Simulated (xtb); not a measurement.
The aim was a calculation of CS$_{2}$, singlet, geometry from GFN2-xTB, atoms displaced at random by about 0.06 Å a coordinate with GFN2-xTB (xtb).

The xtb input:
```
$ xtb mol.xyz --gfn 2 --chrg 0 --uhf 0 --opt --cycles 2 --json

# file mol.xyz
3

S      0.00219065    -0.03513172    -1.57695338
C     -0.02994286     0.12617483    -0.06745383
S      0.10947154     0.00923791     1.50505837
```

It wrote (shortened):

```
                  HL-Gap            0.1170173 Eh            3.1842 eV
             Fermi-level           -0.3609787 Eh           -9.8227 eV

     #   Z          covCN         q      C6AA      α(0)
     1  16 S        1.047    -0.057   141.522    20.120
     2   6 C        1.953     0.107    28.436     8.612
     3  16 S        1.047    -0.050   141.247    20.100

 Mol. C6AA /au·bohr⁶  :        847.137346
 Mol. C8AA /au·bohr⁸  :      38058.351779
 Mol. α(0) /au        :         48.831621

Wiberg/Mayer (AO) data.
largest (>0.10) Wiberg bond orders for each atom

 ---------------------------------------------------------------------------
     #   Z sym  total        # sym  WBO       # sym  WBO       # sym  WBO
 ---------------------------------------------------------------------------
     1  16 S    2.483 --     2 C    1.967     3 S    0.516
     2   6 C    3.945 --     3 S    1.978     1 S    1.967
     3  16 S    2.494 --     2 C    1.978     1 S    0.516
 ---------------------------------------------------------------------------

Topologies differ in total number of bonds
Writing topology from bond orders to xtbtopo.mol

molecular dipole:
                 x           y           z       tot (Debye)
 q only:       -0.011       0.019       0.020
   full:       -0.018       0.031       0.015       0.099
molecular quadrupole (traceless):
                xx          xy          yy          xz          yz          zz
 q only:        0.454      -0.001       0.461      -0.043      -0.023      -0.915
  q+dip:        0.440      -0.010       0.460      -0.042      -0.022      -0.899
   full:        0.837      -0.011       0.859      -0.085      -0.039      -1.696

optimized geometry written to: xtbopt.xyz

           -------------------------------------------------
          | TOTAL ENERGY               -8.610038435130 Eh   |
          | GRADIENT NORM               0.013021078057 Eh/α |
          | HOMO-LUMO GAP               3.184202941500 eV   |
           -------------------------------------------------

normal termination of xtb
```

Q: What went wrong, and how is it mended?

A: --cycles 2 stops the optimiser early. The run doesn't converge: `*** FAILED TO CONVERGE GEOMETRY OPTIMIZATION IN 2 ITERATIONS ***`. Mend: leave the default.
```diff
-$ xtb mol.xyz --gfn 2 --chrg 0 --uhf 0 --opt --cycles 2 --json
+$ xtb mol.xyz --gfn 2 --chrg 0 --uhf 0 --opt --json
```
The mended run converges to -8.61084 Eh.
